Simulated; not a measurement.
A set of 12 reactions (hydrolysis), with CCSD(T)/CBS values in kJ/mol:

```tsv
reaction	ΔE
`O=[C]([AlH2])O[SiH3]` + H₂O → `O=C(O)O[SiH3]` + `[AlH3]`	0.0
`F[Si](F)(F)B(Cl)Cl` + H₂O → `OB(Cl)Cl` + `F[SiH](F)F`	-153.2
`OB(S)Cl` + H₂O → `OB(O)Cl` + H₂S	-59.1
`C[SiH](O)[Si](O)(F)F` + H₂O → `O[Si](O)(F)F` + `C[SiH2]O`	-125.3
`C[O][Ga]([OH])[OH]` + H₂O → `[OH][Ga]([OH])[OH]` + CH₃OH	-2.6
`C=C[SiH2]S[SiH](F)F` + H₂O → `C=C[SiH2]O` + `F[SiH](F)S`	-15.0
`NCC1BC1` + H₂O → `OC1BC1` + CH₃NH₂	72.2
`FBC1N[SiH2]1` + H₂O → `OBF` + `C1N[SiH2]1`	-112.0
`N=C(N)S` + H₂O → `N=C(O)S` + NH₃	10.0
`C=CCO[SiH3]` + H₂O → `OCO[SiH3]` + `C=C`	35.2
`C=C[Si](Cl)(Cl)Cl` + H₂O → `O[Si](Cl)(Cl)Cl` + `C=C`	-88.7
`[F][Al]([SH])[Cl]` + H₂O → `[OH][Al]([F])[SH]` + HCl	27.6
```

Calculated with an electronic-structure code (gas phase, PBE0-D4/def2-TZVP geometries, no zero-point term in ΔE). CCSD(T)/CBS adds triple-zeta CCSD(T) − MP2 to the extrapolated MP2 energy (def2 sets, frozen cores). This one scheme is used for every species. Functionals use def2-TZVPP. B3LYP here is the variant with VWN-RPA as its local correlation; programs differ in this. For Ga outer-core shells are correlated without core-valence functions, which leaves a few kJ/mol of doubt a bond. Scalar relativity is left out up to krypton. Each species was taken in one conformer, which may not be the lowest.

Problem. Give the mean, mean absolute and largest difference (level minus CCSD(T)/CBS, kJ/mol) for: r2SCAN-D4, PBE0-D4, ωB97M-V, r2SCAN, PBE0, B3LYP, HF/def2-TZVPP, MP2/def2-TZVPP, SCS-MP2/def2-TZVPP, CCSD(T)/def2-TZVPP, HF/def2-QZVPP, SCS-MP2/def2-QZVPP, HF/CBS(def2), MP2/CBS(def2). (An estimate is asked.)

Solution. The program gave:
```
             level   mean  mean absolute  largest
         r2SCAN-D4   -5.5            5.5    -18.2
           PBE0-D4   -0.2            5.9    -17.5
           ωB97M-V   -6.2            6.2    -13.5
            r2SCAN   -6.8            6.8    -18.7
              PBE0   -4.1            5.9    -19.4
             B3LYP  -11.0           11.0    -20.4
     HF/def2-TZVPP  -21.6           21.6    -40.7
    MP2/def2-TZVPP   -1.9            3.1     -9.8
SCS-MP2/def2-TZVPP   -6.1            6.1    -11.8
CCSD(T)/def2-TZVPP   -4.5            4.5     -7.7
     HF/def2-QZVPP  -21.7           21.7    -39.5
SCS-MP2/def2-QZVPP   -3.7            3.7    -10.0
      HF/CBS(def2)  -21.7           21.7    -39.3
     MP2/CBS(def2)    2.6            4.2      8.7
```

The largest T1 diagnostic in the set is 0.016, for `O=[C]([AlH2])O[SiH3]` (customary mark 0.02).

CCSD(T)/CBS is a level of theory with its own doubt, and the functionals carry their triple-zeta basis error, so these figures describe this set and don't rank the functionals.

Wall-clock times of runs on species here (2 to 13 atoms): PBE0-D4/def2-TZVPP single point (36 runs), 0.2 to 10 s each on 2 to 4 threads, plus one NVIDIA H100 GPU for 2 of the runs; B97M-V/def2-TZVPP single point (30 runs), 0.55 to 29 s each on 2 to 4 threads; CCSD(T)/def2-QZVPP single point (11 runs), 0.95 to 87 s each on 2 threads, plus one NVIDIA H100 GPU for 4 of the runs; MP2/def2-QZVPP single point (25 runs), 3.9 to 43 s each on 2 to 4 threads, plus one NVIDIA H100 GPU for 3 of the runs; PBE0-D4/def2-TZVP relaxation (36 runs), 0.6 to 71 s each on 2 to 4 threads, plus one NVIDIA H100 GPU for 3 of the runs; PBE0-D4/def2-TZVP vibrational analysis (30 runs), 0.8 s to 4 min each on 2 to 4 threads. They ran on various AMD EPYC, Arm Neoverse and Intel Xeon processors (where recorded). Some hosts and some GPUs were shared, and the program was a development build.
